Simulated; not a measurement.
Consider the isomerisation: `C=CC[SiH2]F` → `C/C([SiH3])=C\F`.

Computed with an electronic-structure code on PBE0-D4/def2-TZVP structures; ΔE is electronic, products minus reactants. CBS: MP2 limit from def2 TZ/QZ plus the TZ coupled-cluster correction, frozen cores. Functionals use def2-TZVPP. B3LYP here is the variant with VWN-RPA as its local correlation; programs differ in this. One conformer a species, not always the lowest.

```tsv
level	ΔE (kJ/mol)
PBE-D4	177.4
ωB97X-V	189.8
B2PLYP	198.4
B3LYP	192.5
HF/def2-TZVPP	205.8
CCSD(T)/def2-TZVPP	198.1
HF/def2-QZVPP	207.8
SCS-MP2/def2-QZVPP	208.2
```

What does CCSD(T)/CBS give? (Best estimate.)

The program gave: +203.8 kJ/mol. The listed levels differ from it by -26.4, -14.0, -5.4, -11.3, 2.0, -5.7, 4.0, 4.4 kJ/mol.

Largest T1 diagnostic among the species: 0.012.

From PBE to PBE0 (25 % exact exchange), in def2-TZVPP and without D4, ΔE moves by +8.3 kJ/mol.

CCSD(T)/CBS has its own doubt, a few kJ/mol and more with outer-core shells, so smaller differences from it don't rank the levels.

Wall times of runs on species here: CCSD(T)/def2-TZVPP single point (2 runs), 2.2 s to 3 min each. They ran on 2 to 4 threads of AMD EPYC 7R13 or Arm Neoverse V1, plus one NVIDIA H100 GPU for one of the runs. Shared hosts and GPUs; development build.
